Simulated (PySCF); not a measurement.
The aim was a calculation of F6S, charge -1, doublet, at a GFN2-xTB geometry (a state made from the parent by changing its charge; the spin is typed, not shown lowest) with PySCF with SVWN5/6-31G.

PySCF was given this input:
```python
from pyscf import gto, scf, dft

mol = gto.Mole()
mol.atom = '''
    F     0.67469720   -0.51413191   -1.55482398
    S    -0.00000000   -0.00000000   -0.00000000
    F     1.44577462   -0.60277396    0.82669513
    F    -0.76911961   -1.58409516    0.19006075
    F    -1.44577462    0.60277396   -0.82669513
    F     0.76911961    1.58409516   -0.19006075
    F    -0.67469720    0.51413191    1.55482398
'''
mol.basis = '6-31g'
mol.spin = 1
mol.verbose = 4
mol.build()

mf = dft.UKS(mol)
mf.xc = 'lda,vwn'
mf.kernel()
```

It wrote (shortened):

```
Traceback (most recent call last):
  File "input.py", line 16, in <module>
  File "site-packages/pyscf/gto/mole.py", line 2604, in build
  File "site-packages/pyscf/gto/mole.py", line 2392, in nelec
RuntimeError: Electron number 70 and spin 1 are not consistent
Note mol.spin = 2S = Nalpha - Nbeta, not 2S+1
```

Q: Diagnose this run.

A: The charge was left out. The program stops before any SCF cycle: `RuntimeError: Electron number 70 and spin 1 are not consistent`. Mend: charge=-1.
```diff
 mol.basis = '6-31g'
+mol.charge = -1
 mol.spin = 1
```
The mended run converges to -991.85419 Eh.
